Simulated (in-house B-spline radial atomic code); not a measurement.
Configurations of Ra⁷⁺, with energies counted from [Xe] 4f14 5d10 6s2 6p1. Level of theory: Dirac-Hartree-Fock, average of configuration, Fermi nucleus of rms radius 5.7211 fm; calculated with a radial B-spline atomic code at the basis-set limit. Energies include first-order Breit, QED and recoil terms.

Occupations are held fixed; configurations that lie above the ionisation limit could autoionise.

```json
{"configuration": "[Xe] 4f14 5d10 6s2 6d1", "E - E(ref) (eV)": "26.922", "highest orbital": "6d5/2", "its <r> (bohr)": "2.317"}
{"configuration": "[Xe] 4f14 5d10 6s2 10d1", "E - E(ref) (eV)": "76.58", "highest orbital": "10d5/2", "its <r> (bohr)": "11.11"}
{"configuration": "[Xe] 4f14 5d9 6s2 6p1 6g1", "E - E(ref) (eV)": "132.77", "highest orbital": "6g7/2", "its <r> (bohr)": "5.122"}
{"configuration": "[Xe] 4f14 5d9 6s2 6p1 8f1", "E - E(ref) (eV)": "137.86", "highest orbital": "8f7/2", "its <r> (bohr)": "7.443"}
{"configuration": "[Xe] 4f14 5d9 6s2 6p1 10f1", "E - E(ref) (eV)": "146.15", "highest orbital": "10f7/2", "its <r> (bohr)": "13.16"}
{"configuration": "[Xe] 4f13 5d10 6s2 6p1 7s1", "E - E(ref) (eV)": "315.27", "highest orbital": "7s1/2", "its <r> (bohr)": "2.845"}
{"configuration": "[Kr] 4d9 4f14 5s2 5p6 5d10 5f1 6s2 6p1", "E - E(ref) (eV)": "637.17", "highest orbital": "5f7/2", "its <r> (bohr)": "1.404"}
{"configuration": "[Kr] 4d9 4f14 5s2 5p6 5d10 6s2 6p1 9f1", "E - E(ref) (eV)": "698.17", "highest orbital": "9f7/2", "its <r> (bohr)": "10.06"}
{"configuration": "[Kr] 4d9 4f14 5s2 5p6 5d10 6s2 6p1 8g1", "E - E(ref) (eV)": "699.2", "highest orbital": "8g7/2", "its <r> (bohr)": "10.19"}
```

Q: Order these further configurations by energy, lowest first.
A. [Xe] 4f13 5d10 6s2 6p1 9d1
B. [Xe] 4f14 5d10 6s1 6p1 9g1
C. [Xe] 4f14 5d9 6s2 6p1 6f1
D. [Xe] 4f14 5d10 5f1 6s2
E. [Xe] 4f14 5d10 6s2 9p1

A: D (19.632 eV), E (68.54 eV), B (100.72 eV), C (115.91 eV), A (355.24 eV).

Q: How far above the reference does [Xe] 4f14 5d9 6s2 6p1 7f1 lie?

A: 129.92 eV; its least bound orbital is 7f7/2 with <r> = 5.14 bohr.

Q: How far above the reference does [Xe] 4f14 5d10 6s1 6p1 6f1 lie?

A: 70.279 eV; its least bound orbital is 6f7/2 with <r> = 3.233 bohr.

Q: How far above the reference does [Xe] 4f14 5d10 6s2 7p1 lie?

A: 41.489 eV; its least bound orbital is 7p3/2 with <r> = 3.339 bohr.

Timing: 19 timed runs behind this needed 1.5 to 2.2 s of wall time each (median 1.8 s), on one thread (processor not recorded).
